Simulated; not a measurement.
System: diisocyanatosilane, C$_{2}$H$_{2}$N$_{2}$O$_{2}$Si (charge 0, singlet). SMILES: N(=C=O)[SiH2]N=C=O

Atoms: O1, C2, N3, Si4, N5, C6, O7, H8, H9. Bonds: O1-C2, C2-N3, N3-Si4, Si4-N5, Si4-H8, Si4-H9, N5-C6, C6-O7.

Optimised bond lengths (Å) and angles (degrees) at several levels: HF/def2-TZVP with the program; SVWN5/def2-TZVP with the program; PBE/def2-TZVP with the program; r2SCAN/def2-TZVP with the program; B3LYP-D3(BJ)/def2-TZVP with the program; PBE0/def2-TZVP with the program; wB97X-V/def2-TZVP with the program.

| coordinate | HF/def2-TZVP | SVWN5/def2-TZVP | PBE/def2-TZVP | r2SCAN/def2-TZVP | B3LYP-D3(BJ)/def2-TZVP | PBE0/def2-TZVP | wB97X-V/def2-TZVP |
|---|---|---|---|---|---|---|---|
| O1-C2 | ___ | 1.168 | 1.177 | 1.167 | 1.166 | 1.163 | 1.164 |
| C2-N3 | ___ | 1.197 | 1.208 | 1.200 | 1.195 | 1.194 | 1.198 |
| N3-Si4 | ___ | 1.691 | 1.714 | 1.703 | 1.704 | 1.700 | 1.709 |
| Si4-N5 | ___ | 1.691 | 1.714 | 1.703 | 1.704 | 1.700 | 1.709 |
| Si4-H8 | ___ | 1.487 | 1.485 | 1.475 | 1.470 | 1.476 | 1.473 |
| N5-C6 | ___ | 1.197 | 1.208 | 1.200 | 1.195 | 1.194 | 1.198 |
| C6-O7 | ___ | 1.168 | 1.177 | 1.167 | 1.166 | 1.163 | 1.164 |
| O1-C2-N3 | ___ | 179.7 | 177.4 | 177.4 | 178.5 | 178.3 | 177.7 |
| C2-N3-Si4 | ___ | 178.4 | 159.0 | 158.2 | 165.9 | 164.9 | 158.0 |
| N3-Si4-N5 | 109.4 | 109.4 | 110.6 | 110.3 | 110.3 | 110.0 | 110.0 |
| N3-Si4-H8 | ___ | 108.8 | 109.4 | 109.5 | 108.9 | 109.2 | 109.4 |
| N3-Si4-H9 | ___ | 108.8 | 107.7 | 107.8 | 108.4 | 108.2 | 108.0 |

Q: Some entries are withheld; supply them.

A: 
- O1-C2, HF/def2-TZVP: 1.142
- C2-N3, HF/def2-TZVP: 1.176
- N3-Si4, HF/def2-TZVP: 1.694
- Si4-N5, HF/def2-TZVP: 1.694
- Si4-H8, HF/def2-TZVP: 1.463
- N5-C6, HF/def2-TZVP: 1.176
- C6-O7, HF/def2-TZVP: 1.142
- O1-C2-N3, HF/def2-TZVP: 179.8
- C2-N3-Si4, HF/def2-TZVP: 179.0
- N3-Si4-H8, HF/def2-TZVP: 109.0
- N3-Si4-H9, HF/def2-TZVP: 109.0
